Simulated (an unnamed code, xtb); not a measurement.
One start, two levels: C3H9B2, drawn as BC(B)([CH2])C.

```xyz
14

B     -1.5696    -0.2032     0.4810
C      0.5406     1.1098     1.0365
B     -0.1555     0.8499    -1.4113
C      0.7697    -1.1382    -0.0716
C     -0.0758     0.1425     0.0224
H     -2.3634     0.6614     0.6232
H     -1.8895    -1.3177     0.7118
H      1.5694     1.4089     0.7380
H      0.5775     0.6621     2.0540
H      0.2265     1.9583    -1.5643
H     -0.5954     0.2635    -2.3390
H      0.3307    -1.8546    -0.8012
H      0.8285    -1.6422     0.9179
H      1.8061    -0.9005    -0.3975
```
Charge 0, spin multiplicity 2.

With GFN2-xTB as run in xtb the first stationary point (minimum) lies 183.8 kJ/mol below the start; it rearranges (formed B1–C2); point group C1.

Q: What does PBE-D3(BJ)/def2-TZVP, unrestricted as run in the unnamed code give from the same start?

A: A different structure: the first stationary point (minimum) lies 205.9 kJ/mol below the start; it rearranges (formed B1–C2, B1–B3, B3–H6); point group C1.
Bonds (Å): B1–C2 1.621, B1–B3 1.836, B1–C5 1.676, B1–H6 1.297, B1–H7 1.192, C2–C5 1.456, C2–H8 1.098, C2–H9 1.093, B3–C5 1.605, B3–H6 1.401, B3–H10 1.216, B3–H11 1.204, C4–C5 1.489, C4–H12 1.098 (the first ones only); angles (°): C2–B1–B3 92.4, C2–B1–C5 52.4, C2–B1–H6 112.7, C2–B1–H7 131.7, B3–B1–C5 54.1, B3–B1–H6 49.5, B3–B1–H7 127.1, C5–B1–H6 100.7, C5–B1–H7 126.2, H6–B1–H7 114.3, B1–C2–C5 65.7, B1–C2–H8 109.8, B1–C2–H9 121.9, C5–C2–H8 117.2 (the first ones only). GFN2-xTB: This xTB method has no spin polarisation; the multiplicity only sets the occupations.
PBE-D3(BJ): Another start of this set ends 10.46 kJ/mol lower at this level (bonds 1 B–B, 4 B–C, 4 B–H, 1 C–C, 6 C–H; C1).
PBE-D3(BJ): <S²> = 0.75. Bonds are judged by distance (1.2 times the sum of covalent radii, 1.32 for bridging hydrogen, 1.5 where pieces are held stiffly; atoms across a flat four-ring of two O, N, S or halogen bridges, and doubly bridged s-block atoms, are not joined).
